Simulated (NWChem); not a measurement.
System: Al2H2O2F4; SMILES of its parts [OH][Al]([F])[F].[OH][Al]([F])[F]

Input file for NWChem:

```
start job
memory heap 200 mb stack 900 mb global 1100 mb
geometry units angstroms noautoz
  Al    -0.000000     1.402424    -0.000001
  Al    -0.000001    -1.402424    -0.000001
  O     -0.000985     0.000000     1.208900
  H     -0.376994    -0.000000     2.104334
  F      1.432317     2.259646    -0.075766
  F     -1.432321     2.259640     0.075763
  O      0.000988    -0.000000    -1.208894
  H      0.376996    -0.000000    -2.104331
  F      1.432317    -2.259646    -0.075766
  F     -1.432321    -2.259640     0.075763
end
basis spherical
  Al library 3-21g
  O library 3-21g
  H library 3-21g
  F library 3-21g
end
dft
  xc b3lyp
  iterations 150
  mulliken
end
task dft energy
```

Geometry: optimised at PBE-D3(BJ)/def2-SVP.

Task: What results follow from this input? (B3LYP/3-21G.) Quantities: basis functions; energy (Ha); highest occupied level (eV); orbital gap (eV).

Result: 
```yaml
number_of_basis_functions: 84
energy (Ha): -1030.77
highest occupied level (eV): -9.59
orbital gap (eV): 8.67
```
